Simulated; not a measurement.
Which method gave which barrier?

Saddle point of C$_{2}$H$_{5}$AlCl$_{2}$, closed shell (AlHCl₂ ([Cl][AlH][Cl]) + C₂H₄ (C=C) → C₂H₅AlCl₂ ([CH3][CH2][Al]([Cl])[Cl]); bonds formed: Al1–C5, H2–C6; bonds broken: Al1–H2), PBE0-D4/def2-TZVP structure:

Al1  (-0.205, -1.110, 0.351)
H2  (1.345, -0.816, -0.149)
Cl3  (-1.198, -2.364, -1.009)
Cl4  (-0.263, -1.451, 2.423)
C5  (-0.633, 0.899, -0.067)
C6  (0.718, 0.783, -0.404)
H7  (-1.376, 0.891, -0.856)
H8  (-0.904, 1.352, 0.879)
H9  (1.026, 0.681, -1.438)
H10  (1.491, 1.135, 0.270)
(Å)

Computed with an electronic-structure code (basis: def2-TZVPP, with def2-QZVPP for the basis limit); correlated methods freeze the cores. Extrapolation: Hartree–Fock as exp(−7.88 √X), correlation as X^−2.97. Four methods, as single points on the PBE0-D4 structures, gave these electronic barriers from the start structure: 0.535, 0.706, 0.791, 1.077 eV.

(1) The methods were, in alphabetical order, BLYP-D4, CCSD(T), HF, r2SCAN-D4. Which gave which? (Judge from chemistry; the calculation decides.)

T1 diagnostic: at most 0.013. The start structure is not quite a true minimum (one mode of 50i cm⁻¹).

Answers

(1) By the calculation: r2SCAN-D4 0.535; BLYP-D4 0.706; CCSD(T) 0.791; HF 1.077 eV. For comparison, CCSD(T) at an estimated basis limit (MP2 extrapolated from triple and quadruple zeta, plus CCSD(T) − MP2 in triple zeta) gives 0.796 eV.

Labels in which every atom is bracketed show which atoms are joined, not bond orders.

For scale, one of the runs: CCSD(T)/def2-TZVPP, 258 basis functions, launched by `dft run in.yaml --threads 4 --pin off --events-out ev --progress --plain --max-ram 9574MiB`. The run took 87 s on 4 CPU threads of an Intel Xeon Platinum 8488C (shared host), with 5.5 GiB of host memory at its peak.
